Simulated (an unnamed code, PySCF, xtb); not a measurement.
Pulling on the Si5–H6 bond in BH5OSi (SMILES BO[SiH3]) (multiplicity 1 held, fragments rigid). Energies count from the point at 1.477 Å.
Geometry at that point (charge 0, multiplicity 1):
```xyz
8

B     -0.3553     0.1677     1.7461
H     -1.1220     0.7228     2.4744
H      0.5157    -0.5422     2.1656
O     -0.4893     0.3573     0.4177
Si     0.3307    -0.2012    -0.9148
H      0.8626     0.9682    -1.6432
H     -0.6298    -0.9343    -1.7642
H      1.4354    -1.0943    -0.4978
```

| level | energy at R = 4.726 Å (eV) | cost |
|---|---|---|
| GFN2-xTB | 4.585 | - |
| R-HF/3-21G | 7.813 | - |
| R-HF/6-31G* | 7.888 | - |
| U-HF/6-31G* | 3.422 | - |
| R-HF/cc-pV(T+d)Z | 7.561 | - |
| U-HF/cc-pV(T+d)Z | 3.398 | - |
| R-PBE/cc-pV(T+d)Z | 5.216 | ×1 |
| U-PBE/cc-pV(T+d)Z | 3.993 | - |
| R-r2SCAN/cc-pV(T+d)Z | 5.624 | ×2 |
| U-r2SCAN/cc-pV(T+d)Z | 4.056 | - |
| R-B3LYP/6-31G* | 5.841 | - |
| U-B3LYP/6-31G* | 4.180 | - |
| R-B3LYP/cc-pV(T+d)Z | 5.731 | ×0.8 |
| U-B3LYP/cc-pV(T+d)Z | 4.182 | - |
| R-wB97X-V/cc-pV(T+d)Z | 6.957 | ×2 |
| U-wB97X-V/cc-pV(T+d)Z | 4.275 | - |
| R-MP2/6-31G* | 5.265 | - |
| R-MP2/cc-pV(T+d)Z | 5.699 | - |
| U-MP2/cc-pV(T+d)Z | 4.119 | - |
| R-SCS-MP2/cc-pV(T+d)Z | 5.389 | - |
| U-SCS-MP2/cc-pV(T+d)Z | 4.256 | - |
| R-CCSD/cc-pV(T+d)Z | 4.684 | - |
| U-CCSD/cc-pV(T+d)Z | 4.226 | - |
| R-CCSD(T)/cc-pV(T+d)Z | 3.728 | ×20 |
| U-CCSD(T)/cc-pV(T+d)Z | 4.228 | - |
| CASSCF(2,2)/cc-pV(T+d)Z | 3.790 | - |
| SC-NEVPT2 on CASSCF(2,2)/cc-pV(T+d)Z | 4.056 | - |
| FIC-NEVPT4(SD) on CASSCF(2,2)/cc-pV(T+d)Z | 4.205 | - |
| FIC-MRCISD on CASSCF(2,2)/cc-pV(T+d)Z | 4.158 | - |
| FIC-MRCISD+Q on CASSCF(2,2)/cc-pV(T+d)Z | 4.226 | - |

The rows run from 3.398 (U-HF/cc-pV(T+d)Z) to 7.888 eV (R-HF/6-31G*). In cc-pV(T+d)Z the value moves R-HF 7.561, R-MP2 5.699, R-CCSD 4.684, R-CCSD(T) 3.728, a shift of -3.834 from R-HF to R-CCSD(T). At this length restricted coupled cluster breaks down: R-CCSD ends too high and R-CCSD(T) falls too low (U-CCSD(T) gives 4.228 and FIC-MRCISD+Q 4.226), which is a failure of the method and not the bond's true energy. The 4 U-functionals in cc-pV(T+d)Z without D3 or D4 span 0.282, from U-PBE to U-wB97X-V.

Restricted levels (R-, RO-) in cc, def2 and unpolarised 6-31G sets keep to the state of the molecule at rest. U- levels take the lowest unrestricted solution at each point, which mixes spins at long bonds. Active spaces are followed from a long bond inwards. Levels need not reach the same state.

Correlated levels freeze the cores. Rows in 3-21G, 6-31G* carry no dispersion term and start afresh at each structure (6-31G* with six Cartesian d functions). MP2/6-31G* freezes PySCF's default core.

Doubts at one or more of the structures used: a restricted determinant that unrestricted orbitals would lower (R-HF/3-21G, R-HF/6-31G*, R-HF/cc-pV(T+d)Z, R-PBE/cc-pV(T+d)Z, R-r2SCAN/cc-pV(T+d)Z, R-B3LYP/6-31G*, R-B3LYP/cc-pV(T+d)Z, R-wB97X-V/cc-pV(T+d)Z, R-MP2/6-31G*, R-MP2/cc-pV(T+d)Z, R-SCS-MP2/cc-pV(T+d)Z, R-CCSD/cc-pV(T+d)Z, R-CCSD(T)/cc-pV(T+d)Z); a spin-contaminated determinant (U-HF/6-31G*, U-HF/cc-pV(T+d)Z, U-PBE/cc-pV(T+d)Z, U-r2SCAN/cc-pV(T+d)Z, U-B3LYP/6-31G*, U-B3LYP/cc-pV(T+d)Z, U-wB97X-V/cc-pV(T+d)Z, U-MP2/cc-pV(T+d)Z, U-SCS-MP2/cc-pV(T+d)Z, U-CCSD/cc-pV(T+d)Z, U-CCSD(T)/cc-pV(T+d)Z); other coupled-cluster roots lie near (R-CCSD/cc-pV(T+d)Z, R-CCSD(T)/cc-pV(T+d)Z); T1 above 0.05 (R-CCSD/cc-pV(T+d)Z, R-CCSD(T)/cc-pV(T+d)Z).

The values were computed with the unnamed code (Gaussian orbitals); PySCF for 3-21G rows, 6-31G* rows; xtb for the GFN methods. Values without a source in brackets are computed. The GFN methods have no spin term and hold the electronic entropy of 300 K.

Costs are rough ratios of core time to R-PBE/cc-pV(T+d)Z (about 5 s over the structures, on one shared machine); a dash marks a level with no comparable run of its own.

The unnamed code is a program for electronic structure.
